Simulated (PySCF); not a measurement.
The aim was a calculation of ClIPb (SMILES [Cl][Pb][I]), singlet, geometry from GFN2-xTB (such geometries of metal compounds can be far from the true shape) (core potentials on I, Pb) with CASSCF(4,6)/def2-SVP in PySCF.

The PySCF input:
```python
from pyscf import gto, scf, mcscf
import numpy

mol = gto.Mole()
mol.atom = '''
    Pb    0.33978541    0.38791665    0.77405376
    Cl    1.26082929    2.11354659   -0.78229894
    I    -0.93012268   -1.27810298   -0.94666654
'''
mol.basis = 'def2-svp'
mol.ecp = {'I': 'def2-svp', 'Pb': 'def2-svp'}
mol.verbose = 4
mol.build()

mf = scf.RHF(mol)
mf.kernel()
mc = mcscf.CASSCF(mf, 71, 4)
mc.fix_spin_(ss=0.0)
mc.kernel()
occ = numpy.linalg.eigvalsh(mc.fcisolver.make_rdm1(mc.ci, mc.ncas, mc.nelecas))[::-1]
ss = mc.fcisolver.spin_square(mc.ci, mc.ncas, mc.nelecas)[0]
print('natural occupations', occ.round(4), ' <S^2>', round(ss, 4))
```

Output, abridged:

```
DIIS = <class 'pyscf.scf.diis.CDIIS'>
diis_start_cycle = 1
diis_space = 8
diis_damp = 0
SCF conv_tol = 1e-09
SCF conv_tol_grad = None
SCF max_cycles = 50
direct_scf = True
direct_scf_tol = 1e-13
Set gradient conv threshold to 3.16228e-05
Initial guess from minao.
init E= -891.109590725631
  HOMO = -0.995756253871801  LUMO = -0.885519928820167  gap/eV = 2.99968
cycle= 1 E= -946.0089273194  delta_E= -54.9  |g|=  2.8  |ddm|= 14.9
  HOMO = 0.0337639309821295  LUMO = 0.0933243256912189  gap/eV = 1.62072
cycle= 2 E= -946.785106753632  delta_E= -0.776  |g|= 1.89  |ddm|= 7.06
  HOMO = -0.296654841059711  LUMO = -0.00754616359951399  gap/eV = 7.86705
cycle= 3 E= -947.888825756992  delta_E= -1.1  |g|= 0.375  |ddm|= 3.24
  HOMO = -0.336259141643906  LUMO = -0.0492185124577276  gap/eV = 7.81077
cycle= 4 E= -947.945135982329  delta_E= -0.0563  |g|= 0.132  |ddm|= 0.981
  HOMO = -0.351937373591582  LUMO = -0.0195663586614359  gap/eV = 9.04428
cycle= 5 E= -947.9521499231  delta_E= -0.00701  |g|= 0.0319  |ddm|= 0.215
  HOMO = -0.355568664308833  LUMO = -0.0193968142546908  gap/eV = 9.14770
cycle= 6 E= -947.953026422742  delta_E= -0.000876  |g|= 0.01  |ddm|= 0.0983
  HOMO = -0.355854452933357  LUMO = -0.0189552128499955  gap/eV = 9.16750
cycle= 7 E= -947.953186402162  delta_E= -0.00016  |g|= 0.00359  |ddm|= 0.0436
  HOMO = -0.355383006856615  LUMO = -0.0187901701338546  gap/eV = 9.15916
cycle= 8 E= -947.953208636776  delta_E= -2.22e-05  |g|= 0.00116  |ddm|= 0.0178
  HOMO = -0.3553410158364  LUMO = -0.0186909375447613  gap/eV = 9.16072
cycle= 9 E= -947.953210594858  delta_E= -1.96e-06  |g|= 0.000207  |ddm|= 0.00622
  HOMO = -0.355323519661244  LUMO = -0.018667856321251  gap/eV = 9.16087
cycle= 10 E= -947.953210632821  delta_E= -3.8e-08  |g|= 5.08e-05  |ddm|= 0.000745
  HOMO = -0.355326092161824  LUMO = -0.018671432816582  gap/eV = 9.16084
cycle= 11 E= -947.95321063538  delta_E= -2.56e-09  |g|= 1.6e-05  |ddm|= 0.000154
  HOMO = -0.355324620958044  LUMO = -0.0186721626351485  gap/eV = 9.16078
cycle= 12 E= -947.953210635736  delta_E= -3.56e-10  |g|= 6.09e-06  |ddm|= 5.58e-05
  HOMO = -0.355325262106359  LUMO = -0.018672114310057  gap/eV = 9.16080
Extra cycle  E= -947.953210635783  delta_E= -4.64e-11  |g|= 3.03e-06  |ddm|= 1.59e-05
converged SCF energy = -947.953210635783
Traceback (most recent call last):
  File "input.py", line 19, in <module>
  File "site-packages/pyscf/mcscf/mc1step.py", line 870, in kernel
  File "site-packages/pyscf/mcscf/casci.py", line 878, in check_sanity
AssertionError
```

Problem. Diagnose this run.

Solution. The active space reaches past the basis. The run stops with an error: `AssertionError`. Mend: 6 orbitals.
```diff
 mf.kernel()
-mc = mcscf.CASSCF(mf, 71, 4)
+mc = mcscf.CASSCF(mf, 6, 4)
 mc.fix_spin_(ss=0.0)
```
The mended run converges to -947.98142 Eh.
